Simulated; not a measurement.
Reactions of `[NH2][GeH]([OH])[CH2]F`.

Calculated with an electronic-structure code (gas phase, PBE0-D4/def2-TZVP geometries, no zero-point term in ΔE). CCSD(T)/CBS is the MP2 limit (def2-TZVPP, def2-QZVPP) plus CCSD(T) − MP2 in def2-TZVPP, frozen cores. This one scheme is used for every species, atoms too. DFT in def2-TZVPP. Open shells (•) are unrestricted, without spin–orbit coupling. Spin–orbit coupling would lower the free atoms: a little for C, F, O; clearly for Ge. For Ge outer-core shells are correlated without core-valence functions, so the limit isn't a true one: a few kJ/mol of doubt a bond, and 10 to 20 or more in all where bonds break to atoms. Scalar relativity is left out up to krypton. One conformer a species, not always the lowest.

| reaction | CCSD(T)/CBS(def2) (kcal/mol) |
| --- | --- |
| `[NH2][GeH]([OH])[CH2]F` + HCl → `[NH2][GeH]([OH])[CH2]Cl` + H–F | -11.5 |
| `[NH2][GeH]([OH])[CH2]F` + `N=CF` → `F/C=N\CF` + `[NH2][GeH2][OH]` | ? |
| `[NH2][GeH]([OH])[CH2]F` → `N[CH](O)[GeH2][F]` | ? |
| `[NH2][GeH]([OH])[CH2]F` → `N[CH2][GeH]([OH])[F]` | ? |
| `[NH2][GeH]([OH])[CH2]F` + `CCl` → `[NH2][GeH]([OH])[CH2]Cl` + `CF` | -3.9 |
| `[NH2][GeH]([OH])[CH2]F` + H–F → `[NH2][GeH]([OH])[F]` + `CF` | -25.2 |
| `[NH2][GeH]([OH])[CH2]F` + H₂S → `[OH][GeH]([SH])[CH2]F` + NH₃ | -9.3 |
| `[NH2][GeH]([OH])[CH2]F` → C• + F• + Ge• + 6 H• + N• + O• | 913.5 |
| `[NH2][GeH]([OH])[CH2]F` → `CF` + `[NH2][Ge][OH]` | 2.8 |
| `[NH2][GeH]([OH])[CH2]F` → `[NH2][GeH]` + `OCF` | 34.2 |

Task: Fill in the missing values. (An estimate is asked.)

Result: the program gave: `[NH2][GeH]([OH])[CH2]F` + `N=CF` → `F/C=N\CF` + `[NH2][GeH2][OH]`: +7.1 kcal/mol; `[NH2][GeH]([OH])[CH2]F` → `N[CH](O)[GeH2][F]`: +7.2 kcal/mol; `[NH2][GeH]([OH])[CH2]F` → `N[CH2][GeH]([OH])[F]`: -19.8 kcal/mol.

Largest T1 diagnostic: 0.015, for `[NH2][GeH]`.

Wall-clock times of runs on species here (2 to 11 atoms): PBE0-D4/def2-TZVPP single point (18 runs), 0.15 to 7 s each on 2 to 4 threads; MP2/def2-QZVPP single point (10 runs), 4.3 to 33 s each on 2 to 4 threads, plus one NVIDIA H100 GPU for one of the runs. They ran on various AMD EPYC and Arm Neoverse processors (where recorded). Some hosts and some GPUs were shared, so the times are rough. The program was a development build.
